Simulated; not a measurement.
Reactions of CH6ClNSi (`C[SiH](N)Cl`).

Program: an electronic-structure code. Geometries: PBE0-D4/def2-TZVP. ΔE: electronic, gas phase. CCSD(T)/CBS is the MP2 limit (def2-TZVPP, def2-QZVPP) plus CCSD(T) − MP2 in def2-TZVPP, frozen cores. This one scheme is used for every species, atoms too. DFT in def2-TZVPP. B3LYP here is the variant with VWN-RPA as its local correlation; programs differ in this. No spin–orbit coupling; open shells (•) take unrestricted orbitals. For Br, Ge, V outer-core shells are correlated without core-valence functions, so the limit isn't a true one: a few kJ/mol of doubt a bond, and 10 to 20 or more in all where bonds break to atoms. Scalar relativity is left out up to krypton. Each species was taken in one conformer, which may not be the lowest.

```tsv
reaction	B3LYP-D4 (kcal/mol)	CCSD/CBS(def2) (kcal/mol)
`C[SiH](N)Cl` + `O[SiH3]` → `C[SiH](N)O[SiH3]` + HCl	-4.0	-3.8
`C[SiH](N)Cl` + `N[SiH3]` → `N[SiH](Cl)N[SiH3]` + CH₄	-19.2	-18.8
`C[SiH](N)Cl` + H₂ → `C[SiH2]Cl` + NH₃	11.0	10.1
`C[SiH](N)Cl` + `C#C[SiH2][GeH3]` → `C[SiH](Cl)[GeH3]` + `C#C[SiH2]N`	4.3	4.1
`C[SiH](N)Cl` + `[NH]=[V]([NH2])([NH2])[Cl]` → `C[SiH](N)N` + `[NH]=[V]([NH2])([Cl])[Cl]`	-4.5	-4.3
`C[SiH](N)Cl` → `C[Si]Cl` + NH₃	59.2	61.1
`C[SiH](N)Cl` + H• → `C[Si](N)Cl`• + H₂	-14.2	-10.5
`C[SiH](N)Cl` + HBr → `N[SiH](Cl)Br` + CH₄	-22.4	-22.5
`C[SiH](N)Cl` + H–F → `C[SiH](F)Cl` + NH₃	-20.0	-19.6
`C[SiH](N)Cl` → CH₃NH₂ + `[SiH]Cl`	81.6	84.0
```

Task: Give the CCSD(T)/CBS values in the same order. (An estimate is asked.)

Result: Computed: -3.5, -19.0, 10.9, 4.2, -4.4, 61.1, -10.6, -22.6, -19.2, 84.6 kcal/mol.

Largest T1 diagnostic: 0.031, for `[NH]=[V]([NH2])([NH2])[Cl]`, so its coupled-cluster energy is less sure.

Wall times of runs on species here (2 to 14 atoms): PBE0-D4/def2-TZVPP single point (24 runs), 0.05 to 5.5 s each on 2 to 4 threads, plus one NVIDIA H100 GPU for one of the runs; PBE0-D4/def2-TZVP vibrational analysis (22 runs), 0.15 s to 2.8 min each on 2 to 4 threads, plus one NVIDIA H100 GPU for one of the runs. They ran on various AMD EPYC, Arm Neoverse and Intel Xeon processors (where recorded). Some hosts and some GPUs were shared, and the program was a development build.
